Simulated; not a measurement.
`OB(Cl)C[SiH3]` + NH₃ → `NB(O)Cl` + `C[SiH3]`  (ligand exchange at a B–C bond)

Program: an electronic-structure code. Geometries: PBE0-D4/def2-TZVP. ΔE: electronic, gas phase. CBS: MP2 limit from def2 TZ/QZ plus the TZ coupled-cluster correction, frozen cores. This one scheme is used for every species. DFT in def2-TZVPP. B3LYP here is the variant with VWN-RPA as its local correlation; programs differ in this. Each species was taken in one conformer, which may not be the lowest.

CCSD(T)/CBS gives -20.4 kcal/mol.

Another level gave -21.9 kcal/mol. Which?
A. B3LYP/def2-TZVPP
B. PBE-D4/def2-TZVPP
C. r2SCAN/def2-TZVPP
D. HF/def2-TZVPP

C. r2SCAN -21.9, B3LYP -23.4, HF/def2-TZVPP -24.9, PBE-D4 -20.3 kcal/mol.

Largest T1 diagnostic among the species: 0.012.

The D4 term adds +1.6 kcal/mol with B3LYP and +0.9 kcal/mol with PBE0; it sums over pairs of atoms, weighted by their polarisabilities, and B3LYP, whose exchange is more repulsive, gets the larger term. In def2-TZVPP, CCSD(T) changes the Hartree–Fock value by +4.4 kcal/mol (the triples alone add +0.7 kcal/mol) and MP2 changes it by +4.5 kcal/mol.

CCSD(T)/CBS has its own doubt, a few kJ/mol and more with outer-core shells, so smaller differences from it don't rank the levels.

Wall times of runs on species here (4 to 11 atoms): PBE0-D4/def2-TZVPP single point (4 runs), 0.46 to 3.2 s each; PBE0-D4/def2-TZVP vibrational analysis (4 runs), 7.5 s to 2.5 min each. They ran on 2 to 4 threads of various AMD EPYC and Arm Neoverse processors (where recorded). Some hosts were shared, so the times are rough. The program was a development build.
